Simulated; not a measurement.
The structure below was handed to an optimiser as a first guess. HfBr4, start shape: square pyramidal with the centre at the apex.

```xyz
5

Hf     0.0000     0.0000     0.9858
Br     2.6424     0.0000    -0.2464
Br     0.0000     2.6424    -0.2464
Br    -2.6424     0.0000    -0.2464
Br     0.0000    -2.6424    -0.2464
```
Charge 0, spin multiplicity 1.

Task: Does this structure survive relaxation with B3LYP (VWN5)/def2-TZVP with def2 ECPs, restricted, and what comes out?

Result: After 7 energy evaluations the energy has fallen by 76.4 kcal/mol and the intended bonds are there, in a shape that is square planar. The end point (D4h): first-order saddle, 68i cm⁻¹. The lowest imaginary mode moves mainly Br2, Br3, Br4, Br5.
Displaced along the imaginary mode, the structure relaxes by a further 50.9 kcal/mol and now the bonds are those of the previous point, in a shape that is tetrahedral (now against before: Br–Hf 2.49 against 2.55 Å; sorted bond angles differing by up to 70°). The end point (Td): minimum.

Final geometry:
```xyz
5

Hf     0.0000     0.0000     0.0002
Br     2.0327    -0.0012     1.4395
Br    -0.0012     2.0324    -1.4396
Br    -2.0327     0.0012     1.4396
Br     0.0012    -2.0323    -1.4395
```

Spin–orbit coupling is left out, which matters for heavy atoms. Bonds are judged by distance (1.2 times the sum of covalent radii, 1.32 for bridging hydrogen, 1.5 where pieces are held stiffly; atoms across a flat four-ring of two O, N, S or halogen bridges, and doubly bridged s-block atoms, are not joined).
